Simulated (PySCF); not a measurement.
B(Cl)3(OH2) (BCl3H2O), SMILES ClB(Cl)Cl.O (of its parts, which are bonded in the computed structure), neutral, multiplicity 1.

Coordinates come from a ωB97X-D3(BJ)/def2-SVP optimisation. The structure was generated by enumeration; whether it is a known compound was not checked.

Level of theory: PBE/def2-TZVP run with PySCF.

Symmetry labels are those of the subgroup Cs that the program uses (full group Cs).

List the valence orbital energies around the gap with their symmetry. (An estimate is asked for; the answer gives what the named calculation found.)


```tsv
orbital	symmetry	energy (eV)
HOMO−7	A"	-10.32
HOMO−6	A'	-9.96
HOMO−5	A'	-8.23
HOMO−4	A"	-7.95
HOMO−3	A'	-7.94
HOMO−2	A"	-7.53
HOMO−1	A'	-7.35
HOMO	A"	-6.93
LUMO	A'	-1.37
LUMO+1	A"	0.19
LUMO+2	A'	0.52
LUMO+3	A'	0.89
```
